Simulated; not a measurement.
Reactions of C2H8OSi2 (`O=CC([SiH3])[SiH3]`).

Isolated molecules relaxed with PBE0-D4/def2-TZVP; ΔE leaves out vibrations. CCSD(T)/CBS is the MP2 limit (def2-TZVPP, def2-QZVPP) plus CCSD(T) − MP2 in def2-TZVPP, frozen cores. This one scheme is used for every species. Double bonds are as drawn, so ΔE can hold a change between cis and trans. For Se outer-core shells are correlated without core-valence functions, which leaves a few kJ/mol of doubt a bond. Scalar relativity is left out up to krypton. Each species was taken in one conformer, which may not be the lowest.

```json
{"reaction": "`O=CC([SiH3])[SiH3]` → `O[Si@H]1C[C@@H]1[SiH3]`", "CCSD(T)/CBS(def2) (kJ/mol)": "-83"}
{"reaction": "`O=CC([SiH3])[SiH3]` → `O[SiH2]/C=C/[SiH3]`", "CCSD(T)/CBS(def2) (kJ/mol)": "-108"}
{"reaction": "`O=CC([SiH3])[SiH3]` + `C#C` → `C#CC([SiH3])[SiH3]` + `C=O`", "CCSD(T)/CBS(def2) (kJ/mol)": "?"}
{"reaction": "`O=CC([SiH3])[SiH3]` + H₂Se → `O=CC([SiH3])[SeH]` + SiH₄", "CCSD(T)/CBS(def2) (kJ/mol)": "47"}
{"reaction": "`O=CC([SiH3])[SiH3]` → `C=C[SiH2]O[SiH3]`", "CCSD(T)/CBS(def2) (kJ/mol)": "?"}
{"reaction": "`O=CC([SiH3])[SiH3]` → `O/C=C/[SiH2][SiH3]`", "CCSD(T)/CBS(def2) (kJ/mol)": "35"}
{"reaction": "`O=CC([SiH3])[SiH3]` + `F[SiH2]P` → `F[SiH2]P[SiH3]` + `O=CC[SiH3]`", "CCSD(T)/CBS(def2) (kJ/mol)": "-19"}
{"reaction": "`O=CC([SiH3])[SiH3]` + NH₃ → `NC([SiH3])[SiH3]` + `C=O`", "CCSD(T)/CBS(def2) (kJ/mol)": "104"}
{"reaction": "`O=CC([SiH3])[SiH3]` → `O=CC[SiH3]` + `[SiH2]`", "CCSD(T)/CBS(def2) (kJ/mol)": "?"}
{"reaction": "`O=CC([SiH3])[SiH3]` + `CC[Si]O` → `CC[Si]O[SiH3]` + `O=CC[SiH3]`", "CCSD(T)/CBS(def2) (kJ/mol)": "-84"}
```

Question: Fill in the missing values. (Estimate.)

Answer: the program gave: `O=CC([SiH3])[SiH3]` + `C#C` → `C#CC([SiH3])[SiH3]` + `C=O`: +16.8 kJ/mol; `O=CC([SiH3])[SiH3]` → `C=C[SiH2]O[SiH3]`: -215.0 kJ/mol; `O=CC([SiH3])[SiH3]` → `O=CC[SiH3]` + `[SiH2]`: +245.4 kJ/mol.

Largest T1 diagnostic: 0.015, for `C=O`.

Wall-clock times of runs on species here (3 to 13 atoms): PBE0-D4/def2-TZVPP single point (19 runs), 0.25 to 6 s each; PBE0-D4/def2-TZVP relaxation (19 runs), 1.3 s to 2.1 min each; MP2/def2-QZVPP single point (13 runs), 12 to 54 s each; CCSD(T)/def2-TZVPP single point (19 runs), 0.35 s to 9.7 min each. They ran on 2 to 4 threads of various AMD EPYC, Arm Neoverse and Intel Xeon processors (where recorded). Some hosts were shared with other jobs. The program was a development build.
